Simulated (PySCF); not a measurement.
GeH5NO3

GeH5NO3 is a small molecule, neutral, singlet. The structure, one conformer, was relaxed in the gas phase by PBE0-D3(BJ)/def2-SVP. No frequency run checks that it is a minimum.

SMILES: [NH2][Ge]([OH])([OH])[OH]

```xyz
10

O    -0.117    1.763   -0.704
Ge    0.097    0.216    0.110
O     1.682   -0.522   -0.146
O     0.101    0.483    1.857
N    -1.207   -0.815   -0.585
H     0.286    2.485   -0.209
H     1.775   -0.877   -1.037
H     0.915    0.141    2.245
H    -1.432   -1.658   -0.068
H    -2.055   -0.309   -0.821
```
Atoms count from 1 in this order.

Shieldings: GIAO PBE0/pcSseg-2. Shifts are against computed references at the same level: H TMS (σ 31.24 ppm). Core levels by delta-SCF with SCAN, pcX-2 on the ionised atom and pcseg-1 elsewhere, spin-free X2C; from the vacuum level, for chosen atoms.

Question: Give the shieldings and core levels atom by atom.

Answer: 
```csv
atoms,bonded to,σ (ppm),δ (ppm),core level (eV)
O1,1 Ge + 1 H,281.9,-,1s 538.32
Ge2,1 N + 3 O,1313.9,-,-
O3,1 Ge + 1 H,276.6,-,1s 538.32
O4,1 Ge + 1 H,283.4,-,1s 538.26
N5,1 Ge + 2 H,244.4,-,1s 405.07
H6,1 O,30.27,0.97,-
H7,1 O,30.12,1.12,-
H8,1 O,29.99,1.26,-
H9,1 N,30.83,0.41,-
H10,1 N,30.42,0.83,-
```

Values are those of this one static structure; atoms that internal rotation interchanges would show their mean in an NMR spectrum.

Question: By CAM-B3LYP/def2-SVPD (TDDFT singlets, Tamm-Dancoff triplets, ionisation by delta-SCF), where does absorption start, and what does vertical ionisation take?

Answer: The lowest singlet lies at 6.57 eV (f 0.047), the strongest of the first 6 at 7.88 eV (f 0.112), the lowest triplet at 6.16 eV; vertical ionisation takes 10.59 eV.

Shieldings and excitations lack spin-orbit coupling, which matters at and next to atoms heavier than Zn.

Timing: 3 timed runs behind this (inputs of 10 atoms) took 20 to 80 s of wall time each, on one thread of Arm Neoverse V1. For example: PBE0/pcSseg-2 NMR shielding, 34 s; TDDFT CAM-B3LYP/def2-SVPD, 80 s. Each time covers all that its run computed. The hosts were shared with other jobs.
